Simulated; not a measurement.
Results at the PBE0-D4/def2-TZVP geometry: LUMO energy (B3LYP/def2-TZVPP) -0.70 eV; HOMO energy (PBE/def2-TZVPP) -5.89 eV; HOMO energy (PBE0/def2-TZVPP) -7.08 eV.

Each molecule was computed in one conformer, which needn't be the lowest.

Question: Which molecule gave them?
A. `C[CH2][Zn][SH]`
B. `[CH3][Zn][Br]`
C. `[OH][Zn][SH]`
D. `C[S][Zn][NH2]`

Answer: A. The others give `[OH][Zn][SH]`: -1.34, -6.29, -7.51; `C[S][Zn][NH2]`: -0.78, -5.48, -6.64; `[CH3][Zn][Br]`: -0.88, -6.90, -8.16.

B3LYP here is the variant with VWN-RPA as its local correlation; programs differ in this.

Wall-clock times of runs on species here: PBE0-D4/def2-TZVP vibrational analysis (4 runs), 43 s to 7.7 min each. They ran on 2 to 4 threads of AMD EPYC 7R13 or Arm Neoverse V1 (where recorded). Some shared hosts; development build.
